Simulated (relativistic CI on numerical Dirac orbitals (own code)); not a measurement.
Sensitivity of the levels of Cm72+ to α and to the nuclear radius

These numbers are calculated, not measured: Dirac-Coulomb-Breit CI, separate exchange-only KLI orbitals for each configuration, derivatives by finite differences, unscaled Slater integrals, QED left out (own radial code, finite nucleus).

Configuration list (outside the closed core [Ne]): 3s²3p⁶3d⁶, 3s²3p⁵3d⁷, 3s²3p⁴3d⁸, 3s3p⁶3d⁷, 3p⁶3d⁸, 3s3p⁵3d⁸, 3s²3p⁶3d⁵4s, 3s²3p⁶3d⁵4p. Levels of other configurations are missing.

With x = (α/α₀)² − 1 an excitation energy changes as ω = ω₀ + qx; K = 2q/ω₀ is the relative enhancement. Terms are leading LS components, so labels can repeat. The field-shift factor is F = δν/δ⟨r²⟩ for the transition from the lowest level.

Lowest level 3s²3p⁶3d⁶ ³F4.

| Level | ω₀ (cm⁻¹) | q (cm⁻¹) | K | F (GHz/fm²) |
| --- | --- | --- | --- | --- |
| 3s²3p⁶3d⁶ ³P2 | 99163 | 20460 | 0.413 | -0.676 |
| 3s²3p⁶3d⁶ ³P0 | 335094 | 60190 | 0.359 | 8.85 |
| 3s²3p⁶3d⁶ ⁵D4 | 1861550 | 1.997e+06 | 2.15 | 180 |
| 3s²3p⁶3d⁶ ⁵D3 | 1863514 | 2.018e+06 | 2.17 | 180 |
| 3s²3p⁶3d⁶ ⁵D1 | 1923968 | 2.03e+06 | 2.11 | 181 |
| 3s²3p⁶3d⁶ ³H6 | 1936664 | 1.958e+06 | 2.02 | 181 |
| 3s²3p⁶3d⁶ ³G5 | 1943887 | 1.976e+06 | 2.03 | 181 |
| 3s²3p⁶3d⁶ ³F2 | 2037301 | 2.008e+06 | 1.97 | 179 |
| 3s²3p⁶3d⁶ ³D3 | 2053646 | 2.001e+06 | 1.95 | 182 |
| 3s²3p⁶3d⁶ ³P0 | 2149845 | 2.003e+06 | 1.86 | 182 |
| 3s²3p⁶3d⁶ ¹G4 | 2217514 | 2.008e+06 | 1.81 | 186 |
| 3s²3p⁶3d⁶ ³P1 | 2240255 | 2.041e+06 | 1.82 | 186 |
| 3s²3p⁶3d⁶ ³F3 | 2241561 | 2.014e+06 | 1.8 | 186 |

At this charge energies of transitions that change n are usually good to better than 1 %, and those within a shell (Δn = 0) to a few per cent.
